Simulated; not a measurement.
Species: At+. Configuration: [Hg] 6p4. Method: Dirac Kohn-Sham, BLYP, spin-unpolarised, spherical densities, finite nucleus; open shells fill j = l - 1/2 first; Fermi nuclear charge, rms radius 5.5391 fm; computed with a radial shooting solver on a logarithmic mesh with Libxc functionals.

Radial electron density D(r) = 4 pi r^2 rho(r):

```
   r/bohr * D(r) (the largest magnitude, 161, reaches the edge; | marks zero)
 0.003137 |                     *
 0.003652 |                        *
 0.004251 |                            *
 0.004949 |                                *
 0.005761 |                                   *
 0.006707 |                                      *
 0.007808 |                                         *
  0.00909 |                                          *
  0.01058 |                                          *
  0.01232 |                                         *
  0.01434 |                                        *
   0.0167 |                                      *
  0.01944 |                                     *
  0.02263 |                                      *
  0.02634 |                                        *
  0.03067 |                                            *
   0.0357 |                                                 *
  0.04156 |                                                     *
  0.04838 |                                                      *
  0.05633 |                                                    *
  0.06557 |                                               *
  0.07573 |                                            *
  0.08816 |                                           *
   0.1026 |                                              *
   0.1195 |                                                  *
   0.1391 |                                                   *
   0.1619 |                                             *
   0.1885 |                                    *
   0.2195 |                              *
   0.2555 |                              *
   0.2974 |                                  *
   0.3463 |                                   *
   0.4031 |                              *
   0.4693 |                      *
   0.5463 |               *
    0.636 |           *
   0.7404 |         *
   0.8619 |        *
    1.003 |      *
    1.168 |    *
     1.36 |   *
    1.583 |  *
    1.843 | *
    2.146 |*
    2.498 |*
    2.908 |*
    3.385 *
    3.941 *
    4.588 *
    5.341 *
    6.218 *
    7.239 *
    8.427 *
```

D(r) has 4 maxima, at r = 0.0102, 0.0472, 0.130, 0.333 bohr, and minima at 0.0202, 0.0834, 0.236 bohr, inside which lie 2.05, 10.98, 30.05 electrons.

The calculation behind this needed 0.19 s of wall time on one thread (processor not recorded).
